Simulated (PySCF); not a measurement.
Geometry:
| atom | x (Å) | y (Å) | z (Å) |
| --- | --- | --- | --- |
| Fe1 | 0.003 | 0.005 | -0.605 |
| Sb2 | -0.016 | -0.039 | 1.872 |
| H3 | 0.816 | 1.162 | 2.738 |
| H4 | 0.610 | -1.382 | 2.701 |
| H5 | -1.490 | 0.070 | 2.709 |
| C6 | 0.024 | 0.039 | -2.361 |
| O7 | 0.039 | 0.058 | -3.505 |
| C8 | 1.780 | 0.001 | -0.563 |
| O9 | 2.929 | 0.001 | -0.568 |
| C10 | -0.878 | 1.550 | -0.555 |
| O11 | -1.442 | 2.550 | -0.550 |
| C12 | -0.888 | -1.535 | -0.622 |
| O13 | -1.456 | -2.531 | -0.668 |

Geometry: PBE0-D3(BJ)/def2-SVP; GIAO shifts from PySCF, gas phase, scalar relativity only through the core potential, averaged over equivalent atoms.

At B3LYP/pcSseg-1 (pcSseg-2 on Fe, def2-TZVP on Sb) (274 basis functions, 99 s wall time on 1 thread of an Arm Neoverse V2, shared host):
| atoms | δ (ppm) |
| --- | --- |
| H3/H4/H5 | 4.81 |
| C6/C8/C10/C12 | 233.2 |
| O7/O9/O11/O13 | 429.7 |

Chemical shifts δ = σref − σ; TMS for $^{1}$H (σref 31.38) and $^{13}$C (σref 179.24); $^{17}$O (σref 334.04) vs H2O, all at this level.

Question: Estimate the result of repeating the calculation with PBE/pcSseg-1 (pcSseg-2 on Fe, def2-TZVP on Sb).

Answer: 
| atoms | δ at PBE/pcSseg-1 (pcSseg-2 on Fe, def2-TZVP on Sb) | change |
| --- | --- | --- |
| H3/H4/H5 | 5.21 | +0.40 |
| C6/C8/C10/C12 | 216.9 | -16.3 |
| O7/O9/O11/O13 | 418.7 | -11.0 |

Chemical shifts δ = σref − σ; TMS for $^{1}$H (31.20 ppm) and $^{13}$C (180.03 ppm); $^{17}$O (334.63 ppm) vs H2O, all at this level.

The largest change is at C6/C8/C10/C12 (carbon bonded to Fe, O). Cost: 274 basis functions, 4.1 min wall time on 1 thread of an Arm Neoverse V2, shared host.

Sb is described by an effective core potential, so it has no shielding of its own here; spin–orbit effects on the atoms bonded to it, which can be large, are absent, and the values of these neighbours are rough. The averaged C atoms aren't alike in the static structure (σ from -70 to -49 ppm); the average presumes fast exchange among these sites. Unscaled 17O shifts of doubly bonded oxygen tend to come out too high, by tens of ppm or more. Experimental scales use liquid or dissolved standards, which lie at an offset from isolated H2O (liquid H2O: subtract about 36 ppm).
